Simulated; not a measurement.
Values are calculated unless marked as measured or tabulated.
Question: Coulomb parameter of the 4f shell of the ytterbium ion Yb2+ in the model configuration [Xe] 4f12 5d2, as a second difference U = [E(n + 0.25) + E(n - 0.25) - 2 E(n)] / (0.25)^2 with all orbitals relaxed. "Bare": the charge of the atom changes with n. "Screened": the 5d shell takes up the change at fixed total charge, which measures U(4f,4f) + U(5d,5d) - 2 U(4f,5d). Code: a radial shooting solver on a logarithmic mesh with Libxc functionals. Model: Dirac Kohn-Sham, PBE, spin-unpolarised, spherical densities, point nucleus; open shells are shared between the two j in proportion to 2j + 1. Estimate both.

Answer: U(bare) = 18.870 eV, U(screened by 5d) = 6.059 eV.

Cost: 5 timed runs behind this took 0.19 to 0.2 s of wall time each (median 0.19 s), on one thread of Arm Neoverse V2. The hosts were shared, so the times are rough.
